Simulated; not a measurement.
`C[Si](C)(F)I` + `C/C=C(\C)Br` → `C[Si](C)(F)Br` + `C/C=C(\C)I`  (formal exchange of groups at the Si–I bond)

Isolated molecules relaxed with PBE0-D4/def2-TZVP; ΔE leaves out vibrations. CCSD(T)/CBS adds triple-zeta CCSD(T) − MP2 to the extrapolated MP2 energy (def2 sets, frozen cores). Double bonds are as drawn, so ΔE can hold a change between cis and trans. DFT in def2-TZVPP. B3LYP here is the variant with VWN-RPA as its local correlation; programs differ in this. def2 core potentials past Kr. For Br, I outer-core shells are correlated without core-valence functions, which leaves a few kJ/mol of doubt a bond. Scalar relativity is left out up to krypton.

```
             level  ΔE (kJ/mol)  difference from CCSD(T)/CBS
            PBE-D4        -14.6                          6.6
         r2SCAN-D4        -16.9                          4.3
           PBE0-D4        -14.8                          6.4
          B3LYP-D4        -17.7                          3.5
           ωB97X-V        -16.4                          4.8
           ωB97M-V        -17.6                          3.6
            B2PLYP        -18.8                          2.4
               PBE        -14.4                          6.8
            r2SCAN        -16.8                          4.4
              PBE0        -14.7                          6.5
             B3LYP        -17.3                          3.9
     HF/def2-TZVPP        -17.4                          3.8
    MP2/def2-TZVPP        -20.1                          1.1
SCS-MP2/def2-TZVPP        -20.6                          0.6
   CCSD/def2-TZVPP        -19.9                          1.3
CCSD(T)/def2-TZVPP        -20.4                          0.8
     HF/def2-QZVPP        -17.8                          3.4
    MP2/def2-QZVPP        -20.7                          0.5
SCS-MP2/def2-QZVPP        -20.9                          0.3
      HF/CBS(def2)        -17.9                          3.3
     MP2/CBS(def2)        -20.9                          0.3
    CCSD/CBS(def2)        -20.7                          0.5
       CCSD(T)/CBS        -21.2                            0
```

Largest T1 diagnostic among the species: 0.009.

CCSD(T)/CBS has its own doubt, a few kJ/mol and more with outer-core shells, so smaller differences from it don't rank the levels.

Wall times of runs on species here (11 to 12 atoms): PBE-D4/def2-TZVPP single point (4 runs), 3.3 to 4.3 s each on 2 to 4 threads; r2SCAN-D4/def2-TZVPP single point (4 runs), 4.8 to 8.5 s each on 2 to 4 threads; B97M-V/def2-TZVPP single point, 8.5 s on 4 threads; wB97M-V/def2-TZVPP single point (4 runs), 13 to 20 s each on 2 to 4 threads; PBE0-D4/def2-TZVP relaxation (4 runs), 13 to 40 s each on 2 to 4 threads, plus one NVIDIA H100 GPU for 2 of the runs; PBE0-D4/def2-TZVP vibrational analysis, 3.1 min on 4 threads. They ran on various AMD EPYC and Arm Neoverse processors. The hosts and some GPUs were shared, so the times are rough. The program was a development build.
